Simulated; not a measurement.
Consider the substitution at a C–N bond: `C=C(N)Br` + H–F → `C=C(F)Br` + NH₃.

Computed with an electronic-structure code on PBE0-D4/def2-TZVP structures; ΔE is electronic, products minus reactants. CBS: MP2 limit from def2 TZ/QZ plus the TZ coupled-cluster correction, frozen cores. This one scheme is used for every species. Functionals use def2-TZVPP. B3LYP here is the variant with VWN-RPA as its local correlation; programs differ in this. For Br outer-core shells are correlated without core-valence functions, which leaves a few kJ/mol of doubt a bond. Scalar relativity is left out up to krypton. Each species was taken in one conformer, which may not be the lowest.

| level | ΔE (kJ/mol) |
| --- | --- |
| PBE0-D4 | 38.7 |
| B3LYP-D4 | 33.4 |
| PBE | 30.2 |
| HF/def2-SVP | 30.7 |
| MP2/def2-SVP | 43.5 |
| CCSD/def2-SVP | 33.5 |
| HF/def2-TZVPP | 27.5 |
| CCSD/def2-TZVPP | 36.3 |

What does CCSD(T)/CBS give? (Estimate.)

The calculation gave: +41.5 kJ/mol. The listed levels differ from it by -2.8, -8.1, -11.3, -10.8, 2.0, -8.0, -14.0, -5.2 kJ/mol.

Largest T1 diagnostic among the species: 0.010.

The D4 term adds +6.1 kJ/mol with B3LYP and +3.2 kJ/mol with PBE0; it sums over pairs of atoms, weighted by their polarisabilities, and B3LYP, whose exchange is more repulsive, gets the larger term. In def2-TZVPP, CCSD(T) changes the Hartree–Fock value by +9.9 kJ/mol (the triples alone add +1.1 kJ/mol) and MP2 changes it by +21.2 kJ/mol.

CCSD(T)/CBS has its own doubt, a few kJ/mol and more with outer-core shells, so smaller differences from it don't rank the levels.

Wall times of runs on species here (2 to 8 atoms): PBE0-D4/def2-TZVPP single point (4 runs), 0.15 to 4.6 s each; PBE0-D4/def2-TZVP relaxation (4 runs), 0.76 to 41 s each. They ran on 2 threads of AMD EPYC 7R13 or Arm Neoverse V1 (where recorded). Some hosts were shared with other jobs. The program was a development build.
